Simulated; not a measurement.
A set of 12 reactions (ligand exchange), with CCSD(T)/CBS values in kJ/mol:

| reaction | ΔE |
| --- | --- |
| `C[O][Al]([F])[Cl]` + CH₃OH → `C[O][Al]([F])[O]C` + HCl | 35.3 |
| `OB([SiH3])Cl` + `N[SiH3]` → `OB([SiH3])N[SiH3]` + HCl | -19.6 |
| `OB(O)CF` + H₂S → `OB(O)S` + `CF` | -70.3 |
| `NC([SiH3])S[SiH3]` + `N=C(O)F` → `O/C(F)=N/[SiH3]` + `NC([SiH3])S` | 9.8 |
| `[NH2][GeH2][Si](N)(O)O` + NH₃ → `N[Si](N)(O)O` + `[NH2][GeH3]` | -67.2 |
| `C[SiH2]CF` + `S[SiH](Cl)Cl` → `C[SiH2]S[SiH](Cl)Cl` + `CF` | -93.4 |
| `F[Si@@H]1O[C@H]1[SiH3]` + `NC(Cl)=[Se]` → `[SiH3]NC(Cl)=[Se]` + `F[SiH]1CO1` | -48.5 |
| `C[SiH2]BO[SiH3]` + H₂S → `[SiH3]OBS` + `C[SiH3]` | -103.8 |
| `NC([SiH3])S[SiH3]` + `CNCS` → `CNCS[SiH3]` + `NC([SiH3])S` | -8.0 |
| `[GeH3][SiH2][SiH2][SiH2][GeH3]` + `NBS` → `NB[S][GeH3]` + `[SiH3][SiH2][SiH2][GeH3]` | -17.6 |
| `F[SiH](Cl)C#C[SiH2]Cl` + `CC=N` → `C/C=N\[SiH2]Cl` + `C#C[SiH](F)Cl` | -12.7 |
| `CC(C)[Si](Cl)(C(C)C)C(C)C` + HCl → `CC(C)[Si](Cl)(Cl)C(C)C` + `CCC` | -115.8 |

Calculated with an electronic-structure code (gas phase, PBE0-D4/def2-TZVP geometries, no zero-point term in ΔE). CBS: MP2 limit from def2 TZ/QZ plus the TZ coupled-cluster correction, frozen cores. This one scheme is used for every species. Double bonds are as drawn, so ΔE can hold a change between cis and trans. Functionals use def2-TZVPP. B3LYP here is the variant with VWN-RPA as its local correlation; programs differ in this. For Ge, Se outer-core shells are correlated without core-valence functions, which leaves a few kJ/mol of doubt a bond. Scalar relativity is left out up to krypton. Each species was taken in one conformer, which may not be the lowest.

Problem. Give the mean, mean absolute and largest difference (level minus CCSD(T)/CBS, kJ/mol) for: PBE-D4, r2SCAN-D4, PBE0-D4, B3LYP-D4, ωB97X-V, ωB97M-V, B2PLYP, PBE0, B3LYP, MP2/def2-TZVPP, SCS-MP2/def2-TZVPP, HF/def2-QZVPP, SCS-MP2/def2-QZVPP, CCSD/CBS(def2). (An estimate is asked.)

Solution. Computed: 
```json
{"level": "PBE-D4", "mean": "4.3", "mean absolute": "4.8", "largest": "18.5"}
{"level": "r2SCAN-D4", "mean": "-0.2", "mean absolute": "3.2", "largest": "-8.0"}
{"level": "PBE0-D4", "mean": "2.0", "mean absolute": "3.3", "largest": "8.4"}
{"level": "B3LYP-D4", "mean": "-0.6", "mean absolute": "2.2", "largest": "-5.8"}
{"level": "ωB97X-V", "mean": "0.1", "mean absolute": "2.2", "largest": "4.7"}
{"level": "ωB97M-V", "mean": "-0.4", "mean absolute": "2.4", "largest": "-4.1"}
{"level": "B2PLYP", "mean": "-2.1", "mean absolute": "4.1", "largest": "-14.1"}
{"level": "PBE0", "mean": "1.5", "mean absolute": "4.4", "largest": "-14.9"}
{"level": "B3LYP", "mean": "-1.1", "mean absolute": "5.9", "largest": "-22.6"}
{"level": "MP2/def2-TZVPP", "mean": "-3.0", "mean absolute": "3.6", "largest": "-7.9"}
{"level": "SCS-MP2/def2-TZVPP", "mean": "-3.2", "mean absolute": "3.8", "largest": "-9.0"}
{"level": "HF/def2-QZVPP", "mean": "-7.3", "mean absolute": "10.4", "largest": "-34.1"}
{"level": "SCS-MP2/def2-QZVPP", "mean": "-3.4", "mean absolute": "3.9", "largest": "-8.9"}
{"level": "CCSD/CBS(def2)", "mean": "-0.6", "mean absolute": "1.6", "largest": "-4.5"}
```

The largest T1 diagnostic in the set is 0.016, for `NC(Cl)=[Se]` (customary mark 0.02).

CCSD(T)/CBS is a level of theory with its own doubt, and the functionals carry their triple-zeta basis error, so these figures describe this set and don't rank the functionals.

Wall-clock times of runs on species here (2 to 32 atoms): PBE-D4/def2-TZVPP single point (42 runs), 0.2 to 13 s each on 2 to 11 threads, plus one NVIDIA H100 GPU for 7 of the runs; r2SCAN-D4/def2-TZVPP single point (42 runs), 0.45 to 32 s each on 2 to 11 threads, plus one NVIDIA H100 GPU for 7 of the runs; B97M-V/def2-TZVPP single point (33 runs), 0.55 to 14 s each on 2 to 11 threads, plus one NVIDIA H100 GPU for 3 of the runs; MP2/def2-QZVPP single point (34 runs), 3.6 to 47 s each on 2 to 11 threads, plus one NVIDIA H100 GPU for 6 of the runs; PBE0-D4/def2-TZVP relaxation (42 runs), 0.6 s to 2.5 min each on 2 to 11 threads, plus one NVIDIA H100 GPU for 7 of the runs; PBE0-D4/def2-TZVP vibrational analysis (31 runs), 1.5 s to 3.1 min each on 2 to 8 threads, plus one NVIDIA H100 GPU for one of the runs. They ran on various AMD EPYC, Arm Neoverse and Intel Xeon processors (where recorded). Some hosts and some GPUs were shared, and the program was a development build.
